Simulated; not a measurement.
Coupled-cluster diagnostics for the cluster Hg2S2.

Geometry of the singlet (r2SCAN-D4/def2-SVP):

```xyz
4

Hg    1.1369    0.7091   -0.5360
Hg   -1.1369   -0.7090    0.5360
S    -0.5169   -0.6143   -1.9090
S     0.5169    0.6143    1.9090
```

In the def2 sets Hg takes a core potential; there is no spin–orbit coupling. Correlated methods freeze 10 core orbitals; core or outer-core shells of Hg are correlated, in sets that lack core-valence functions. The structure comes from a short search, and lower isomers may exist.

Estimate the CCSD(T) correlation energy, the shares of MP2 and (T), T1 and the reference's ⟨S²⟩ for: charge 0, singlet, own geometry in def2-TZVP; and the rough time on 4 threads of Arm Neoverse V2 on a shared host.


```csv
state,basis,correlation (eV),MP2 share (%),(T) share (%),T1,⟨S²⟩ (pure),wall time,remarks
"charge 0, singlet, own geometry",def2-TZVP,-33.862,99.4,4.4,0.026,0.00 (0.00),23 s,"large T1, restricted SCF unstable"
```
Customary marks for T1 are 0.02 (closed shells), 0.045 (open shells) and about 0.05 (3d metals). T1 exceeds 0.02 in 1 of 1 rows and 0.045 in 0; the higher it lies, the less the single-reference result can be trusted.
